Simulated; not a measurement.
Consider the redistribution: `CN(C)[Si](O)(O)O` + `C[SiH](O)[GaH2]` → `C[SiH](O)[Si](O)(O)O` + `C[N](C)[GaH2]`.

Gas-phase electronic energies from the program, PBE0-D4/def2-TZVP geometries. CCSD(T)/CBS is the MP2 limit (def2-TZVPP, def2-QZVPP) plus CCSD(T) − MP2 in def2-TZVPP, frozen cores. Functionals use def2-TZVPP. For Ga outer-core shells are correlated without core-valence functions, which leaves a few kJ/mol of doubt a bond. Scalar relativity is left out up to krypton. Each species was taken in one conformer, which may not be the lowest.

```csv
species,B2PLYP energy (Eh)
`CN(C)[Si](O)(O)O`,-651.52336
`C[SiH](O)[GaH2]`,-2331.40568
`C[SiH](O)[Si](O)(O)O`,-922.73627
`C[N](C)[GaH2]`,-2060.18431
```

(1) Work out ΔE.

Largest T1 diagnostic among the species: 0.015.

Results:

(1) ΔE = (-922.73627) + (-2060.18431) − (-651.52336) − (-2331.40568) = 0.00846 Eh = +22.2 kJ/mol. CCSD(T)/CBS gives +22.9 kJ/mol.

In def2-TZVPP, CCSD(T) changes the Hartree–Fock value by −21.5 kJ/mol (the triples alone add −4.9 kJ/mol) and MP2 changes it by −23.0 kJ/mol. From PBE to PBE0 (25 % exact exchange), in def2-TZVPP and without D4, ΔE moves by +12.4 kJ/mol.

Wall times of runs on species here: PBE0-D4/def2-TZVP vibrational analysis (3 runs), 2.8 to 4.6 min each. They ran on 2 to 4 threads of AMD EPYC 7R13 or Arm Neoverse V1, plus one NVIDIA H100 GPU for one of the runs. Shared hosts and GPUs; development build.
